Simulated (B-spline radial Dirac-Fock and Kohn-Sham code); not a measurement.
## Radiative decay of the M5 hole in Db⁵⁺

System: the Db⁵⁺ ion, [Rn] 5f14 (predicted ground configuration).

The run's input, task.json:

```json
{"items": [{
  "Z": 105,
  "q": 5,
  "cfg": [[1, 0, 2], [2, 0, 2], [2, 1, 6], [3, 0, 2], [3, 1, 6], [3, 2, 10], [4, 0, 2], [4, 1, 6], [4, 2, 10], [4, 3, 14], [5, 0, 2], [5, 1, 6], [5, 2, 10], [5, 3, 14], [6, 0, 2], [6, 1, 6]],
  "A": 268,
  "rrms": 5.9599,
  "do": ["binding", "quiet", "decay"],
  "holes": ["K", "L1", "L2", "L3", "M1", "M2", "M3", "M4", "M5", "N1", "N2", "N3", "N4", "N5", "N6", "N7"]
}]}
```

Launch: `python xray_run.py task.json out`

Model: independent-particle radiative and Coulomb Auger rates from relativistic LDA hole-state orbitals, with Dirac-Fock energies. Program: a radial finite-basis atomic code.

```
 line  multipole  energy (eV)  width (meV)  share (%)
M5-N3         E1       3520.5         9.59       2.40
M5-N6         E1       4403.0         16.6       4.15
M5-N7         E1       4426.9          325       81.4
M5-O3         E1       4808.9         2.44      0.612
M5-P3         E1       5126.2        0.430      0.108
M5-O6         E1       5130.4         2.20      0.552
M5-O7         E1       5133.7         43.0       10.8
```

The listed lines hold 100.0 % of the radiative rate. The radiative width is 0.399 eV in the length form and 0.400 eV in the velocity form; the two differ because the transition energies are not eigenvalue differences of the potential that gave the orbitals.

Values without a named source are computed, but for edge energies of neutral atoms, which are taken from tables.
